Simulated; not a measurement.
The numbers below are computed, except where a source is named.
Fractional charge and spin in the 7s shell of seaborgium: the spin-up occupation runs from 0 to 1 and the spin-down occupation from 0 to 1; the fullest corner is Sg+, [Rn] 5f14 6d(up 1.5, down 1.5) 7s(up 1, down 1). Code: a radial shooting solver on a logarithmic mesh with Libxc functionals. Model: scalar-relativistic Kohn-Sham, PBE, spin-polarised, spherical densities, point nucleus. Energy (eV) above the fullest corner. The planes named below are the two flat planes that join the four corners, with an edge along up + down = one added electron.

down \ up,0,0.5,1
0,43.825,29.844,17.785
0.5,29.844,17.994,8.000
1,17.785,8.000,0.000

Corners above the fullest one (they belong to Sg2+ and the next ion): (up 1, down 0) 17.785 eV, (up 0, down 1) 17.785 eV, (up 0, down 0) 43.825 eV. With half an added electron in each spin the energy lies 0.209 eV from the planes, and with half an added electron in spin up alone -0.961 eV. The planes are only a guide here: the flat-plane condition holds for ground states with one frontier orbital, while this shell lies below other occupied shells, so the corners above the fullest one are inner-hole states and not the ground states of those ions.

Time and hardware: 6 timed runs behind this took 0.61 to 0.77 s of wall time each (median 0.66 s), on one thread of Intel Xeon Platinum 8259CL. The hosts were shared, so the times are rough.
